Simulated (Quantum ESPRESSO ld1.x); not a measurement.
The numbers below are computed, except where a source is named.
One sound ld1.x (Quantum ESPRESSO 7.5) input for neutral americium gives E = -27689.8917 hartree in 48 iterations:

```
 &input
    zed=95.0,
    iswitch=1,
    rel=0,
    lsd=1,
    dft='PZ',
    config='[Rn] 5f7 7s2',
    verbosity='high',
    prefix='ld1',
    max_out_wfc=37,
    file_charge='ld1.rho',
 /
```

Changed or added lines, one case at a time, and what came of them:

- iswitch=7: refused. The program stops in ld1_readin with "wrong iswitch": iswitch takes 1 to 4.
- config='[Rn] 5f7 7s2 7d-1': harmless. A negative occupation marks a state as unused; the result equals that of the sound run.
- dft='HF': refused. The program stops in ld1_setup with "HF not implemented yet": ld1.x has no Hartree-Fock; KLI and OEP are its exact-exchange options.
- lsd=2: refused. The program stops in ld1_readin with "lsd not correct": lsd takes 0 or 1.
- nspin=1: refused. The program stops in ld1_readin with "reading input namelist": the namelist holds a keyword that &input does not know.
- atom='D2' (without zed): crashed. The symbol names no element; the program warns, takes a nuclear charge of zero and dies without a result.
- isic=1 latt=1: refused. The program stops in ld1_readin with "isic and latter correction not allowed": the two corrections exclude each other.
